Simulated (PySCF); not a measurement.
**[Sm(Cp)]+ at several levels of theory**

Computed with PySCF 2.14.0 (density fitting, no spin-orbit coupling) at the geometry relaxed with PBE0:

```xyz
11
[Sm(Cp)]+ (singlet in the valence; each metal's 4f electrons, 6 of them, lie in its core potential, out of spins and levels)
Sm    0.0000    0.0000   -0.6959
C     1.2070    0.0000    1.7380
C     0.3730    1.1479    1.7380
C    -0.9765    0.7094    1.7380
C    -0.9765   -0.7094    1.7380
C     0.3730   -1.1479    1.7380
H     2.2974    0.0000    1.8000
H     0.7099    2.1849    1.8000
H    -1.8586    1.3504    1.8000
H    -1.8586   -1.3504    1.8000
H     0.7099   -2.1849    1.8000
```

```
    level                                                 basis    state  HOMO (eV)  gap (eV)  charge on Sm1 (e)  population of f-type functions on Sm1 (polarisation alone where 4f lies in the core)  dipole about the centre of mass (D)  largest force component (eV/Å)
     PBE0     Sm lcecp-0-SVP with ECP52, C def2-SVP, H def2-SVP  singlet          –         –               1.09                                                                                  0.02                                 6.07                            0.01
     BP86                                              the same  singlet          –         –               1.00                                                                                  0.02                                 5.68                            0.37
     BLYP                                              the same  singlet          –         –               0.96                                                                                  0.02                                 5.63                            0.57
CAM-B3LYP                                              the same  singlet          –         –               1.07                                                                                  0.02                                 6.34                            0.18
     PBE0  Sm lcecp-0-TZVP with ECP52, C def2-TZVP, H def2-TZVP  singlet          –         –               1.32                                                                                  0.02                                 6.03                            0.34
```

In the lcecp rows the 4f levels are missing from HOMO and gap, and the state counts the valence alone.

Charges are Mulliken's, which hang on the basis. The relaxation used the grid (50, 194), these runs (75, 302) or, all-electron (x2c bases, spin-free X2C Hamiltonian), (99, 590).

Q: What does B3LYP with Sm lcecp-0-SVP with ECP52, C def2-SVP, H def2-SVP give here?

A: state singlet, charge on Sm1 (e) 1.03, population of f-type functions on Sm1 (polarisation alone where 4f lies in the core) 0.02, dipole about the centre of mass (D) 5.98, largest force component (eV/Å) 0.34. Time: 6.8 s on 2 threads of Arm Neoverse V2, on a shared host, from an already converged density.

An lcecp potential fixes the number of 4f electrons, so in runs with it no electron can move into or out of that shell.
